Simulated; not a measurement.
Neutral francium, 87 electrons, occupied as [Rn] 7s1. All-electron calculation, Dirac Kohn-Sham, PBE, spin-unpolarised, spherical densities, point nucleus. Program: a radial shooting solver on a logarithmic mesh with Libxc functionals.

Normalised radial functions P(r) = r R(r) (large component), r in bohr:

```
   r/bohr * 6p3/2 (the largest magnitude, 0.749, reaches the edge; | marks zero)
0.0005778                             *
0.0008021                             *
 0.001114                             *
 0.001546                             *
 0.002146                             *
 0.002979                             *
 0.004135                             *
 0.005787                             |*
 0.008033                             |*
  0.01115                             | *
  0.01548                             |  *
  0.02149                             |   *
  0.02983                             |   *
  0.04141                             |   *
  0.05749                             | *
   0.0798                           * |
   0.1108                       *     |
   0.1538                         *   |
   0.2135                             |  *
   0.2987                             |        *
   0.4147                             | *
   0.5757                  *          |
   0.7991                 *           |
    1.109                             |   *
     1.54                             |                     *
    2.138                             |                          *
    2.968                             |                  *
     4.12                             |        *
    5.719                             | *
    7.939                             *
    11.02                             *
     15.3                             *
```

6p3/2: eigenvalue -11.003 eV, 4 radial nodes at r = 0.0667, 0.188, 0.440, 1.04 bohr, <r> = 2.35 bohr, 90 % of the charge inside 3.46 bohr.

The run behind this took 0.22 s of wall time on one thread (processor not recorded).
